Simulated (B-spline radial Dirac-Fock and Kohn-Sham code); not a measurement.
Level of theory: Dirac-Fock (average of configuration) total-energy differences with a finite nucleus, the Breit interaction including its frequency dependence, and self-energy and vacuum-polarisation corrections; a radial finite-basis atomic code. Free atoms and ions in their tabulated ground configurations, energies from the vacuum level.

Task: Order these levels by binding energy, lowest first.
A. Re³⁺ 5d
B. Nd⁺ 5p1/2
C. La 5p3/2
D. Br²⁺ 4s
E. Th²⁺ 6p1/2
F. Sg 5f5/2

Result: C (25.90 eV), B (34.34 eV), F (36.54 eV), A (38.02 eV), E (44.24 eV), D (47.66 eV).

Values without a named source are computed, but for edge energies of neutral atoms, which are taken from tables.
